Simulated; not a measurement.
Results of a calculation; reference values are marked as such.
K17+, 2 electrons, occupied as 1s1 2p1 (not the ground configuration).

Level of theory: Dirac Kohn-Sham, PBE, spin-unpolarised, spherical densities, finite nucleus; open shells fill j = l - 1/2 first; Fermi nuclear charge, rms radius 3.4349 fm (a radial shooting solver on a logarithmic mesh with Libxc functionals).

Energy parts (eV):
part                      energy
total                  -6017.385
kinetic                 6077.217
electron-nucleus      -12245.314
Hartree                  328.208
exchange-correlation    -177.496

Orbitals (lengths in bohr, moments of r in powers of bohr; <r^-3> diverges for s and p1/2):
\begin{tabular}{lrrr}
orbital & occ. & eigenvalue (eV) & <r^-3> \\ \hline
1s1/2 & 1 & -4662.838 & - \\
2s1/2 & 0 & -1093.829 & - \\
2p1/2 & 1 & -1072.857 & - \\
2p3/2 & 0 & -1067.665 & 256.0 \\
3p1/2 & 0 & -463.8997 & - \\
3p3/2 & 0 & -462.3924 & 74.36 \\
\end{tabular}

The highest occupied level is 2p1/2 at -1072.9 eV. The configuration is held as typed, so some empty levels lie below it. Summed over all electrons, <r^2> = 0.09893 bohr^2, which gives a Langevin (diamagnetic) susceptibility term of -0.0784 x 10^-6 cm^3/mol. The electron density at the nucleus is 2475 e/bohr^3.

The run behind this took 0.05 s (wall time) on one thread of Arm Neoverse N1. The host was shared with other jobs, which can slow a run.
